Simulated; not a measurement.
A nudged elastic band was laid between two geometries of C$_{2}$H$_{7}$NOSn (12 atoms, charge 0, multiplicity 1).

Method: RKS PBE0-D4/def2-SVP.

```json
{"movable images": "7", "climbing image": "yes", "spring": "0.1 eV/Å²", "optimiser": "quadratic models (default)", "start path": "through a guess of the saddle point", "force threshold": "0.05 eV/Å", "iteration limit": "54", "end points": "relaxed"}
```

Image 0:

```xyz
12
Properties=species:S:1:pos:R:3
C -1.061 1.646 1.384
N -1.325 0.496 0.931
Sn 0.267 -0.709 0.360
C -0.030 -1.255 -1.688
O 1.915 0.394 0.607
H -1.887 2.318 1.694
H -0.041 2.070 1.510
H 0.455 -1.992 1.471
H -1.010 -1.742 -1.788
H -0.015 -0.355 -2.319
H 0.756 -1.947 -2.020
H 2.054 1.022 -0.110
```

Image 8:

```xyz
12
Properties=species:S:1:pos:R:3
C -1.568 1.839 0.570
N -0.771 1.052 1.243
Sn 0.395 -0.608 0.587
C -0.135 -0.910 -1.461
O 2.303 -0.096 0.801
H -0.685 1.272 2.238
H -1.569 1.493 -0.498
H 0.238 -1.916 1.679
H -0.860 -1.731 -1.545
H -0.581 0.009 -1.869
H 0.772 -1.163 -2.027
H 2.539 0.703 0.316
```

**Question.** Which bonds break or form, and what moves?

**Answer.** Bonds broken: C1–H6. Bonds formed: N2–H6.

**Question.** What energy profile does the band end with?

**Answer.** The forces met the threshold. The highest image is number 4 of 0 to 8, 76.8 kcal/mol above the first end and 43.0 kcal/mol above the last; the last end lies 33.8 kcal/mol above the first. Beside the main top the profile has a ripple of under 15 meV (maxima at images 4, 6), which may be a very shallow well or noise. Neighbouring images differ by up to 1.8 eV, so the band resolves the path poorly. The order of the stationary point at the top wasn't checked. The orbitals stay closed-shell, which can raise the energy where a bond breaks towards radicals; this wasn't checked here.

```json
{"image": "0", "path coordinate (Å)": "0.00", "energy (kcal/mol)": "0.0", "C1–H6 (Å)": "1.11", "N2–H6 (Å)": "2.05"}
{"image": "1", "path coordinate (Å)": "0.40", "energy (kcal/mol)": "0.0", "C1–H6 (Å)": "1.11", "N2–H6 (Å)": "2.05"}
{"image": "2", "path coordinate (Å)": "0.81", "energy (kcal/mol)": "4.5", "C1–H6 (Å)": "1.10", "N2–H6 (Å)": "1.92"}
{"image": "3", "path coordinate (Å)": "1.24", "energy (kcal/mol)": "38.0", "C1–H6 (Å)": "1.11", "N2–H6 (Å)": "1.59"}
{"image": "4", "path coordinate (Å)": "1.67", "energy (kcal/mol)": "76.8", "C1–H6 (Å)": "1.29", "N2–H6 (Å)": "1.19"}
{"image": "5", "path coordinate (Å)": "3.01", "energy (kcal/mol)": "34.6", "C1–H6 (Å)": "1.97", "N2–H6 (Å)": "1.02"}
{"image": "6", "path coordinate (Å)": "4.41", "energy (kcal/mol)": "34.8", "C1–H6 (Å)": "1.97", "N2–H6 (Å)": "1.02"}
{"image": "7", "path coordinate (Å)": "5.78", "energy (kcal/mol)": "34.3", "C1–H6 (Å)": "1.97", "N2–H6 (Å)": "1.02"}
{"image": "8", "path coordinate (Å)": "7.12", "energy (kcal/mol)": "33.8", "C1–H6 (Å)": "1.97", "N2–H6 (Å)": "1.02"}
```

**Question.** What is the geometry of the highest image?

**Answer.** 
```xyz
12
Properties=species:S:1:pos:R:3
C -0.965 1.975 1.399
N -1.201 0.751 0.990
Sn 0.283 -0.667 0.401
C -0.062 -1.298 -1.621
O 1.934 0.435 0.583
H -2.130 1.429 1.277
H 0.087 2.354 1.478
H 0.483 -1.918 1.552
H -1.114 -1.596 -1.732
H 0.147 -0.465 -2.307
H 0.587 -2.149 -1.870
H 2.028 1.093 -0.115
```

The band took 31 iterations and of the order of 20 core-minutes.

Run time: 10 min on 2 threads of AMD EPYC 7R13 Processor (Zen 3) (shared host), peak memory 0.32 GiB.
